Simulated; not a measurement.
`CB(F)C[SiH3]`. Total charge 0; spin multiplicity 1.

```xyz
13

C     1.532   -0.936   -0.814
B     0.498    0.233   -0.881
F     0.910    1.392   -1.411
C    -0.968    0.164   -0.370
Si   -1.068    0.620    1.454
H     1.561   -1.425   -1.796
H     1.274   -1.704   -0.082
H     2.546   -0.576   -0.619
H    -1.375   -0.849   -0.446
H    -1.622    0.859   -0.906
H    -0.238   -0.312    2.264
H    -0.575    2.004    1.677
H    -2.474    0.531    1.930
```

Task: List the harmonic frequencies (cm⁻¹, unscaled) at PBE0-D4/def2-TZVP. (An estimate is asked.)

Result: the program gave: 50, 67, 106, 128, 311, 398, 460, 524, 584, 684, 764, 810, 871, 888, 929, 950, 952, 1012, 1054, 1204, 1304, 1360, 1417, 1448, 1459, 2220, 2224, 2231, 3036, 3059, 3106, 3123, 3144.

Task: Is this a minimum?

Result: Yes, all 33 modes are real.

Task: Give the ideal-gas thermochemistry at 298.15 K and 1 bar (rigid rotor, harmonic oscillator; point group C1, symmetry number 1).

Result: Zero-point energy 250.5 kJ/mol; H(298) − E = 273.7 kJ/mol; entropy 367.0 J/(mol·K), of which translation 165.0, rotation 113.0, vibration 89.0; G(298) − E = 164.2 kJ/mol. Modes under 100 cm⁻¹ are hindered rotations or soft bends, so the harmonic entropy is rough.

Task: And at 400, 500, 600, 800 and 1000 K?

Result: 
| T (K) | H − E (kJ/mol) | S (J/mol/K) | G − E (kJ/mol) |
| --- | --- | --- | --- |
| 400 | 287.3 | 406.1 | 124.8 |
| 500 | 303.1 | 441.4 | 82.4 |
| 600 | 321.1 | 474.1 | 36.6 |
| 800 | 361.7 | 532.3 | -64.1 |
| 1000 | 407.1 | 582.9 | -175.8 |

Task: Rotational constants (cm⁻¹)?

Result: 0.2033, 0.07049, 0.06122.

Wall-clock times of runs on this molecule (13 atoms): PBE0-D4/def2-TZVP relaxation, 54 s; PBE0-D4/def2-TZVP vibrational analysis, 99 s. They ran on 4 threads of Intel Xeon 6975P-C. The hosts were shared, so the times are rough. The program was a development build.
